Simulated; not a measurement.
**Nudged elastic band run: ClF5HW**

Input file:

```yaml
crystal:
  periodic: [false, false, false]
  atoms:
    - { symbol: W, position_ang: [-0.122715, 0.0, -0.227437] }
    - { symbol: H, position_ang: [0.10973, 0.0, 1.432071] }
    - { symbol: F, position_ang: [1.706869, 0.0, 0.094561] }
    - { symbol: F, position_ang: [-0.227549, 1.819989, -0.25358] }
    - { symbol: Cl, position_ang: [-2.33397, 0.0, 0.293058] }
    - { symbol: F, position_ang: [-0.227549, -1.819989, -0.25358] }
    - { symbol: F, position_ang: [0.469978, 0.0, -1.995997] }
    - { symbol: F, position_ang: [0.085207, 0.0, 4.220902] }
magnetization:
  spin_polarized: true
  initial_magnetization: 1
basis:
  gaussian: { orbitals: def2-SVP }
hamiltonian:
  xc: hf
neb:
  order_check: false
  images: 7
  f_tol: 0.05
  max_iterations: 6
  final_atoms:
    - { symbol: W, position_ang: [-0.15694462, -0.00045446, -0.1077629] }
    - { symbol: H, position_ang: [0.72715182, 0.00246936, 2.60445763] }
    - { symbol: F, position_ang: [1.72115297, -0.00061513, 0.14200333] }
    - { symbol: F, position_ang: [-0.13179505, 1.77922286, 0.30453279] }
    - { symbol: Cl, position_ang: [-2.48339069, -0.0004264, -0.20564654] }
    - { symbol: F, position_ang: [-0.1321527, -1.78016733, 0.30404711] }
    - { symbol: F, position_ang: [0.01002126, 0.00043271, -1.93298919] }
    - { symbol: F, position_ang: [-0.09404198, -0.00046161, 2.20135578] }
  initial_path:
    images:
      - { positions_ang: [[-0.122715, 0.0, -0.227437], [0.10973, 0.0, 1.432071], [1.706869, 0.0, 0.094561], [-0.227549, 1.819989, -0.25358], [-2.33397, 0.0, 0.293058], [-0.227549, -1.819989, -0.25358], [0.469978, 0.0, -1.995997], [0.085207, 0.0, 4.220902]] }
      - { positions_ang: [[-0.09258184, 0.0, -0.17066535], [0.08434869, 0.0, 1.5664588], [1.74209973, 0.0, 0.06839455], [-0.17120734, 1.82749175, -0.1902726], [-2.34851479, 0.0, 0.22285631], [-0.17120734, -1.82749175, -0.1902726], [0.34949931, 0.0, -1.95957892], [0.0675646, 0.0, 3.96307781]] }
      - { positions_ang: [[-0.06244869, 0.0, -0.1138937], [0.05896738, 0.0, 1.70084661], [1.77733046, 0.0, 0.0422281], [-0.11486569, 1.8349945, -0.1269652], [-2.36305958, 0.0, 0.15265462], [-0.11486569, -1.8349945, -0.1269652], [0.22902061, 0.0, -1.92316084], [0.04992219, 0.0, 3.70525363]] }
      - { positions_ang: [[-0.03231553, 0.0, -0.05712205], [0.03358606, 0.0, 1.83523441], [1.81256118, 0.0, 0.01606164], [-0.05852403, 1.84249725, -0.0636578], [-2.37760436, 0.0, 0.08245293], [-0.05852403, -1.84249725, -0.0636578], [0.10854192, 0.0, -1.88674277], [0.03227979, 0.0, 3.44742944]] }
      - { positions_ang: [[-0.00218237, 0.0, -0.0003504], [0.00820475, 0.0, 1.96962221], [1.84779191, 0.0, -0.01010481], [-0.00218237, 1.85, -0.0003504], [-2.39214915, 0.0, 0.01225124], [-0.00218237, -1.85, -0.0003504], [-0.01193678, 0.0, -1.85032469], [0.01463739, 0.0, 3.18960525]] }
      - { positions_ang: [[-0.04087293, -0.00011362, -0.02720353], [0.18794152, 0.00061734, 2.12833107], [1.81613218, -0.00015378, 0.02792223], [-0.03458554, 1.83230572, 0.07587039], [-2.41495954, -0.0001066, -0.04222321], [-0.03467496, -1.83254183, 0.07574898], [-0.00644727, 0.00010818, -1.87099081], [-0.01253245, -0.0001154, 2.94254289]] }
      - { positions_ang: [[-0.0795635, -0.00022723, -0.05405665], [0.36767828, 0.00123468, 2.28703992], [1.78447244, -0.00030757, 0.06594926], [-0.06698871, 1.81461143, 0.15209119], [-2.43776992, -0.0002132, -0.09669765], [-0.06716754, -1.81508366, 0.15184835], [-0.00095776, 0.00021635, -1.89165694], [-0.03970229, -0.00023081, 2.69548052]] }
      - { positions_ang: [[-0.11825406, -0.00034085, -0.08090978], [0.54741505, 0.00185202, 2.44574878], [1.7528127, -0.00046135, 0.1039763], [-0.09939188, 1.79691715, 0.22831199], [-2.46058031, -0.0003198, -0.1511721], [-0.09966012, -1.7976255, 0.22794773], [0.00453175, 0.00032453, -1.91232307], [-0.06687214, -0.00034621, 2.44841815]] }
      - { positions_ang: [[-0.15694462, -0.00045446, -0.1077629], [0.72715182, 0.00246936, 2.60445763], [1.72115297, -0.00061513, 0.14200333], [-0.13179505, 1.77922286, 0.30453279], [-2.48339069, -0.0004264, -0.20564654], [-0.1321527, -1.78016733, 0.30404711], [0.01002126, 0.00043271, -1.93298919], [-0.09404198, -0.00046161, 2.20135578]] }
```

Run as:

```bash
$ dft run input.yaml --threads 4 --pin off --max-ram 5120MiB --backend cpu --events-out ev --progress --plain --runs-dir out
```

Output, in part (warnings, iteration lines):

```
NEB end point (image 0): max|allowed force component| = 2.941e-2 eV/Å (the criterion of neb.relax_end_points is 1.000e-2)
NEB end point (image 8): max|allowed force component| = 2.719e-2 eV/Å (the criterion of neb.relax_end_points is 1.000e-2)
NEB iter   1: max|band force component| = 7.999e1 eV/Å  barrier→ = 6.4695 eV  barrier← = 10.9171 eV  Δτ_max = 0.2000 Å  (5407 SCF iters)
NEB iter   2: max|band force component| = 3.974e1 eV/Å  barrier→ = 1.1979 eV  barrier← = 5.6455 eV  Δτ_max = 0.2000 Å  (591 SCF iters)
NEB iter   3: max|band force component| = 2.102e1 eV/Å  barrier→ = 0.6416 eV  barrier← = 5.0892 eV  Δτ_max = 0.2000 Å  (807 SCF iters)
NEB iter   4: max|band force component| = 9.202e0 eV/Å  barrier→ = 0.4605 eV  barrier← = 4.9081 eV  Δτ_max = 0.1964 Å  (633 SCF iters)
NEB iter   5: max|band force component| = 3.289e0 eV/Å  barrier→ = 0.4087 eV  barrier← = 4.8563 eV  Δτ_max = 0.1993 Å  (585 SCF iters)
NEB iter   6: max|band force component| = 3.489e0 eV/Å  barrier→ = 0.4100 eV  barrier← = 4.8576 eV  Δτ_max = 0.1006 Å  (618 SCF iters)
Error: NEB band did not converge after 6 iterations: max|band force component| = 3.49e0 eV/Å (threshold 5.0e-2); raise `neb.max_iterations` in a new run, which can start from the last band evaluated (`neb.initial_path`, with `crystal.atoms` and `neb.final_atoms` set to its first and last images), …
```

The run ended unconverged. The band didn't meet its force threshold, so its energies are provisional: the largest band force was still 3.49 eV/Å, and over the last iterations the top moved between 0.41 and 0.46 eV.

Final band (atoms are numbered from 1 in the order of the input):

```
image  path coordinate (Å)  energy (kcal/mol)  W1–H2 (Å)  W1–F8 (Å)  H2–F8 (Å)
    0                 0.00                0.0       1.68       4.45       2.79
    1                 0.81                1.7       1.69       3.91       2.33
    2                 1.62                6.4       1.73       3.77       2.05
    3                 2.46                9.5       1.68       3.32       1.71
    4                 3.29              -78.0       2.52       3.24       0.90
    5                 4.13              -79.1       2.95       3.84       0.91
    6                 4.97              -74.4       2.99       3.41       0.90
    7                 5.72              -95.3       2.99       2.61       0.90
    8                 6.47             -102.6       2.85       2.31       0.91
```

Time of the run: 19 min on 4 threads of AMD EPYC 7571, with other jobs on the host, peak memory 0.68 GiB.
